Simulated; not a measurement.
Relaxation of ReH (multiplicity 1). Method: r2SCAN/def2-TZVP with def2 ECPs, unrestricted.

Input:
```yaml
crystal:
  periodic: [false, false, false]
  atoms:
    - { symbol: Re, position_ang: [0.0086, -0.0111, -0.9149] }
    - { symbol: H, position_ang: [-0.0086, 0.0111, 0.9149] }
basis:
  gaussian: { orbitals: def2-TZVP }
hamiltonian:
  xc: r2scan
magnetization:
  spin_polarized: true
  initial_magnetization: 0
relax:
  f_tol: 0.004
  max_steps: 150
  escape_saddle: false
```

Output:

```
[...]
integrals: 0.01 GiB planned
386 factors; their error is unknown
mean field: 0.15 GiB planned
mean field evaluation 1: about -2137.3222 eV, gradient 1.7e1 eV
mean field evaluation 2: about -2135.7738 eV, gradient 2.6e1 eV
mean field evaluation 4: about -2138.8194 eV, gradient 1.0e1 eV
mean field evaluation 8: about -2138.4464 eV, gradient 8.9e0 eV
mean field evaluation 16: about -2142.0673 eV, gradient 2.0e0 eV
mean field evaluation 32: about -2142.6202 eV, gradient 1.6e-4 eV
mean field evaluation 64: about -2142.2588 eV, gradient 1.2e0 eV
mean field evaluation 96: about -2141.4538 eV, gradient 1.0e1 eV
mean field evaluation 128: about -2142.1035 eV, gradient 9.9e0 eV
mean field evaluation 160: about -2142.2255 eV, gradient 1.1e-4 eV
mean field evaluation 192: about -2142.2918 eV, gradient 2.2e-2 eV
mean field -2142.62022128 eV, -78.7398408119 hartree, gradient 2.6e-6 eV, S^2 2.001074; 7 other end points of the search recorded, 0 dependent functions left out
the calculation of the forces begins
reference -2142.62023713 eV, -78.7398413945 hartree; 8, 8 occupied and 38, 38 virtual orbitals, 386 factors
relax step   1: F+E_penalty+E_count = -2142.62022128 eV  Δ(F+E_penalty+E_count) = +0.000e0 eV  max|allowed force component| = 2.347e0 eV/Å  Δτ_max = 0.0000 Å  (785 SCF iters, accepted)
these checks for a lower state are left out or cut short: starts, cluster_reference, orbital_swaps, neighbouring_geometries, increment
integrals: 0.01 GiB planned
386 factors; their error is unknown
mean field: 0.15 GiB planned
mean field evaluation 224: about -2142.5127 eV, gradient 3.0e-6 eV
mean field -2142.51266766 eV, -78.7358882893 hartree, gradient 3.0e-6 eV, S^2 1.991972; 0 other end points of the search recorded, 0 dependent functions left out
the calculation of the forces begins
reference -2142.51268397 eV, -78.7358888886 hartree; 8, 8 occupied and 38, 38 virtual orbitals, 386 factors
relax step   2: F+E_penalty+E_count = -2142.51266766 eV  Δ(F+E_penalty+E_count) = +1.076e-1 eV  max|allowed force component| = 4.850e0 eV/Å  Δτ_max = 0.1950 Å  (68 SCF iters, rejected (line search))
these checks for a lower state are left out or cut short: starts, cluster_reference, orbital_swaps, neighbouring_geometries, increment
integrals: 0.01 GiB planned
386 factors; their error is unknown
mean field: 0.15 GiB planned
mean field -2142.89896869 eV, -78.7500845901 hartree, gradient 3.2e-6 eV, S^2 1.998801; 0 other end points of the search recorded, 0 dependent functions left out
the calculation of the forces begins
reference -2142.89898479 eV, -78.7500851819 hartree; 8, 8 occupied and 38, 38 virtual orbitals, 386 factors
relax step   3: F+E_penalty+E_count = -2142.89896869 eV  Δ(F+E_penalty+E_count) = -2.787e-1 eV  max|allowed force component| = 2.794e-1 eV/Å  Δτ_max = 0.0951 Å  (67 SCF iters, accepted)
these checks for a lower state are left out or cut short: starts, cluster_reference, orbital_swaps, neighbouring_geometries, increment
integrals: 0.01 GiB planned
386 factors; their error is unknown
mean field: 0.15 GiB planned
mean field evaluation 256: about -2142.9013 eV, gradient 7.7e-5 eV
mean field -2142.90126943 eV, -78.7501691410 hartree, gradient 2.3e-6 eV, S^2 1.998423; 0 other end points of the search recorded, 0 dependent functions left out
the calculation of the forces begins
reference -2142.90128556 eV, -78.7501697337 hartree; 8, 8 occupied and 38, 38 virtual orbitals, 386 factors
relax step   4: F+E_penalty+E_count = -2142.90126943 eV  Δ(F+E_penalty+E_count) = -2.301e-3 eV  max|allowed force component| = 3.474e-2 eV/Å  Δτ_max = 0.0092 Å  (62 SCF iters, accepted)
these checks for a lower state are left out or cut short: starts, cluster_reference, orbital_swaps, neighbouring_geometries, increment
integrals: 0.01 GiB planned
386 factors; their error is unknown
mean field: 0.15 GiB planned
mean field -2142.90130367 eV, -78.7501703992 hartree, gradient 3.2e-6 eV, S^2 1.998465; 0 other end points of the search recorded, 0 dependent functions left out
the calculation of the forces begins
reference -2142.90131979 eV, -78.7501709918 hartree; 8, 8 occupied and 38, 38 virtual orbitals, 386 factors
relax step   5: F+E_penalty+E_count = -2142.90130367 eV  Δ(F+E_penalty+E_count) = -3.424e-5 eV  max|allowed force component| = 7.069e-5 eV/Å  Δτ_max = 0.0010 Å  (66 SCF iters, accepted)
integrals: 0.01 GiB planned
386 factors; their error is unknown
mean field: 0.15 GiB planned
mean field evaluation 288: about -2139.4071 eV, gradient 7.3e0 eV
mean field evaluation 320: about -2140.6239 eV, gradient 2.0e0 eV
mean field evaluation 352: about -2142.0457 eV, gradient 3.3e-5 eV
mean field evaluation 384: about -2142.5517 eV, gradient 8.3e-4 eV
mean field evaluation 416: about -2142.7229 eV, gradient 2.9e-1 eV
mean field evaluation 448: about -2142.8186 eV, gradient 4.6e-1 eV
mean field -2142.90130367 eV, -78.7501703992 hartree, gradient 3.2e-6 eV, S^2 1.998465; 5 other end points of the search recorded, 0 dependent functions left out
the calculation of the forces begins
reference -2142.90131979 eV, -78.7501709918 hartree; 8, 8 occupied and 38, 38 virtual orbitals, 386 factors
Total energy: -2142.90131979 eV, -78.7501709918 hartree
Atom 0 at     0.007629    -0.009847    -0.811589 Å, force     0.000001    -0.000001    -0.000071 eV/Å
Atom 1 at    -0.007629     0.009847     0.811589 Å, force    -0.000001     0.000001     0.000071 eV/Å
Dipole moment:     0.002496    -0.003222    -0.265565 e Å
```

Vibrations at the relaxed geometry, end of the output:

```
the calculation of the forces begins
reference -2142.90120454 eV, -78.7501667564 hartree; 8, 8 occupied and 38, 38 virtual orbitals, 386 factors
these checks for a lower state are left out or cut short: stability, starts, cluster_reference, orbital_swaps, neighbouring_geometries, increment
integrals: 0.01 GiB planned
386 factors; their error is unknown
mean field: 0.15 GiB planned
mean field -2142.90118854 eV, -78.7501661683 hartree, gradient 3.0e-6 eV, S^2 1.998399; 0 other end points of the search recorded, 0 dependent functions left out
the calculation of the forces begins
reference -2142.90120467 eV, -78.7501667610 hartree; 8, 8 occupied and 38, 38 virtual orbitals, 386 factors
Total energy: -2142.90125939 eV, -78.7501687721 hartree
Atom 0 at     0.007629    -0.009847    -0.811589 Å, force    -0.000001     0.000001     0.000103 eV/Å
Atom 1 at    -0.007629     0.009847     0.811589 Å, force     0.000001    -0.000001    -0.000103 eV/Å
Dipole moment:     0.002496    -0.003221    -0.265529 e Å
Vibrations: 2180.65 cm⁻¹, zero-point energy 0.135183 eV
```

Outcome: the intended bonds are there; minimum. With <S²> = 2.00, this M_S = 0 solution mixes singlet and higher spin states and is not a pure singlet. Spin–orbit coupling is left out, which matters for heavy atoms. At this level the state lies 29.7 kcal/mol above the end found at multiplicity 5. Bonds are judged by distance (1.2 times the sum of covalent radii, 1.32 for bridging hydrogen, 1.5 where pieces are held stiffly; atoms across a flat four-ring of two O, N, S or halogen bridges, and doubly bridged s-block atoms, are not joined).
